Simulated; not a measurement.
All-electron atom: Co6+ in [Ne] 3s1 3p6 3d4 (not the ground configuration). Method: scalar-relativistic Kohn-Sham, PBE, spin-polarised, spherical densities, finite nucleus; open shells are filled with parallel spins first; Fermi nuclear charge, rms radius 3.7875 fm; computed with a radial shooting solver on a logarithmic mesh with Libxc functionals.

Unscreened Slater integrals over Kohn-Sham orbitals (eV). They are taken over the spin-up orbitals.

F0(3d,3d): 31.746
F2(3d,3d): 15.524
F4(3d,3d): 9.8392
F0(3d,3p): 31.916
F2(3d,3p): 15.595
G1(3d,3p): 18.860
G3(3d,3p): 11.785
F0(3d,3s): 32.310
G2(3d,3s): 14.551
F0(3d,2p): 42.419
F2(3d,2p): 9.2846
G1(3d,2p): 7.2538
G3(3d,2p): 4.1280
F0(3p,3p): 32.383
F2(3p,3p): 16.371
F0(3p,3s): 32.754
G1(3p,3s): 21.779
F0(3p,2p): 43.652
F2(3p,2p): 9.1548
G0(3p,2p): 3.6110
G2(3p,2p): 3.8051
F0(3s,3s): 33.167
F0(3s,2p): 43.933
G1(3s,2p): 3.7939
F0(2p,2p): 110.45
F2(2p,2p): 52.032

Derived for the open shells (J is the average intra-shell exchange parameter used in DFT+U). 3d: Racah B = F2/49 - 5 F4/441 = 0.2053 eV, C = 35 F4/441 = 0.7809 eV, C/B = 3.80, F4/F2 = 0.634, J = (F2 + F4)/14 = 1.812 eV.

Time and hardware: the run behind this took 0.12 s of wall time on one thread (processor not recorded).
